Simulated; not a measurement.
The gradient vanishes at this geometry of Mo(O)F3 (point group Cs).

```xyz
5

Mo     0.0360     0.1632    -0.0506
O      1.0897     0.5258    -1.2858
F      0.8748    -1.0099     1.1213
F     -1.1176    -1.1639    -0.6502
F     -0.8830     1.4846     0.8653
```
Charge 0, spin multiplicity 2.

Q: Minimum or saddle, according to r2SCAN/def2-TZVP with def2 ECPs, unrestricted?

A: Minimum. Modes (cm⁻¹): 64, 126, 134, 210, 277, 684, 686, 722, 1064. No other multiplicity that converged ends lower. At this point <S²> = 0.76. Spin–orbit coupling is left out, which matters for heavy atoms.
